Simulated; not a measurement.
`[BH2][AlH][BH]O` + `[CH3][Zn][S][SiH3]` → `[BH2][Zn][S][SiH3]` + `[CH3][AlH][BH]O`  (redistribution)

Program: an electronic-structure code. Geometries: PBE0-D4/def2-TZVP. ΔE: electronic, gas phase. CCSD(T)/CBS is the MP2 limit (def2-TZVPP, def2-QZVPP) plus CCSD(T) − MP2 in def2-TZVPP, frozen cores. Scalar relativity is left out up to krypton. Each species was taken in one conformer, which may not be the lowest.

`[BH2][AlH][BH]O`:

Cartesian coordinates in Å:
```
B 0.157 1.414 1.736
Al -0.423 0.815 -0.206
B 0.246 -1.020 -1.111
O -0.452 -2.163 -0.890
H -0.478 1.142 2.719
H 1.162 2.033 1.956
H -1.356 1.805 -1.053
H 1.230 -1.093 -1.816
H -0.086 -2.933 -1.335
```

`[CH3][Zn][S][SiH3]`:

```xyz
10

C     0.005   -2.475    0.370
Zn   -0.542   -0.788   -0.397
S    -1.197    1.087   -1.289
Si    0.114    2.397   -0.248
H     0.208   -2.360    1.437
H     0.911   -2.841   -0.117
H    -0.781   -3.223    0.248
H     1.544    2.109   -0.540
H    -0.066    2.315    1.227
H    -0.195    3.780   -0.691
```

`[BH2][Zn][S][SiH3]`:

Cartesian coordinates in Å:
```
B 0.155 2.362 -1.405
Zn 0.793 0.881 -0.130
S 1.505 -0.675 1.232
Si -0.260 -1.838 1.019
H 0.842 3.304 -1.672
H -0.925 2.328 -1.920
H -0.945 -2.007 2.326
H 0.055 -3.180 0.466
H -1.220 -1.175 0.085
```

`[CH3][AlH][BH]O`:

Z-matrix (Å, degrees):
```
C
Al 1 1.964
H 1 1.096 2 110.3
H 1 1.094 2 115.1 3 121.6
H 1 1.096 2 110.4 3 -116.7
B 2 2.172 1 120.3 3 -120.3
H 2 1.596 1 116.9 3 59.6
O 6 1.357 2 121.7 1 0.6
H 6 1.205 2 125.2 1 -179.4
H 8 0.961 6 114.0 2 0.0
```

```json
{"species": "`[BH2][AlH][BH]O`", "CCSD(T)/CBS(def2) energy (Eh)": "-369.74870"}
{"species": "`[CH3][Zn][S][SiH3]`", "CCSD(T)/CBS(def2) energy (Eh)": "-2506.95425"}
{"species": "`[BH2][Zn][S][SiH3]`", "CCSD(T)/CBS(def2) energy (Eh)": "-2493.04733"}
{"species": "`[CH3][AlH][BH]O`", "CCSD(T)/CBS(def2) energy (Eh)": "-383.66285"}
```

Problem. Work out ΔE.

Solution. ΔE = (-2493.04733) + (-383.66285) − (-369.74870) − (-2506.95425) = -0.00723 Eh = -4.5 kcal/mol.

Largest T1 diagnostic among the species: 0.014.

At CCSD(T), def2-SVP lies +1.0 kcal/mol from the extrapolated value and def2-TZVPP +0.5 kcal/mol. Leaving LDA and LC-ωPBE aside and taking each functional with its dispersion term where it has one, the values, not all of them listed here, spread over 2.4 kcal/mol, from ωB97M-V to revPBE-D4.

Wall times of runs on species here (9 to 10 atoms): revPBE-D4/def2-TZVPP single point (4 runs), 1.6 to 2.6 s each on 2 to 4 threads; LC-wPBE/def2-TZVPP single point (4 runs), 2.1 to 5.5 s each on 2 to 4 threads; CCSD(T)/def2-SVP single point (2 runs), 3.4 to 4.2 s each on 2 threads; wB97M-V/def2-TZVPP single point (4 runs), 8.5 to 15 s each on 2 to 4 threads; PBE0-D4/def2-TZVP relaxation (4 runs), 24 s to 4.4 min each on 2 to 4 threads; PBE0-D4/def2-TZVP vibrational analysis (4 runs), 1.7 to 2.4 min each on 2 to 4 threads. They ran on various AMD EPYC, Arm Neoverse and Intel Xeon processors. The hosts were shared with other jobs. The program was a development build.
